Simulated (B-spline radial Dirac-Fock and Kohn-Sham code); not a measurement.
Radiative decay of the 1s hole in Bk⁶⁺

System: berkelium as Bk⁶⁺, [Rn] 5f5.

Input of the calculation (task.json; shells as n, l, electrons):

```json
{"items": [{
  "Z": 97,
  "q": 6,
  "cfg": [[1, 0, 2], [2, 0, 2], [2, 1, 6], [3, 0, 2], [3, 1, 6], [3, 2, 10], [4, 0, 2], [4, 1, 6], [4, 2, 10], [4, 3, 14], [5, 0, 2], [5, 1, 6], [5, 2, 10], [5, 3, 5], [6, 0, 2], [6, 1, 6]],
  "A": 247,
  "rrms": 5.8153,
  "do": ["binding", "quiet", "decay"],
  "holes": ["K", "L1", "L2", "L3", "M1", "M2", "M3", "M4", "M5", "N1", "N2", "N3", "N4", "N5", "N6", "N7"]
}]}
```

Command: `python xray_run.py task.json out`

The computed values come from an atomic code on a B-spline grid: independent-particle radiative and Coulomb Auger rates from relativistic LDA hole-state orbitals, with Dirac-Fock energies.

```csv
line,multipole,energy (eV),rate (s⁻¹),share (%)
K-L1,M1,106281.4,2.93e+14,0.172
Kα2,E1,107177.6,5.15e+16,30.2
Kα1,E1,112113.3,8.04e+16,47.1
K-M1,M1,124992.3,9.46e+13,0.0555
Kβ3,E1,125398.8,9.24e+15,5.41
Kβ1,E1,126561.2,1.84e+16,10.8
Kβ5'',E2,127191.3,3.67e+14,0.215
Kβ5',E2,127416.9,4.06e+14,0.238
K-N1,M1,129791.7,2.83e+13,0.0166
Kβ2'',E1,129978.6,2.35e+15,1.38
Kβ2',E1,130292.5,4.91e+15,2.88
K-N4,E2,130587.6,1.12e+14,0.0659
K-N5,E2,130644.2,1.25e+14,0.0733
K-O2,E1,131221.3,6.01e+14,0.352
K-O3,E1,131299.9,1.26e+15,0.738
K-O4,E2,131417.5,2.60e+13,0.0152
K-O5,E2,131429.5,2.87e+13,0.0168
K-P2,E1,131531.0,1.29e+14,0.0755
K-P3,E1,131547.7,2.66e+14,0.156
```

The listed lines hold 100.0 % of the radiative rate. The radiative width is 112 eV in the length form and 115 eV in the velocity form; the two differ because the transition energies are not eigenvalue differences of the potential that gave the orbitals. Kα2/Kα1 is 0.641 and Kβ/Kα is 0.291.
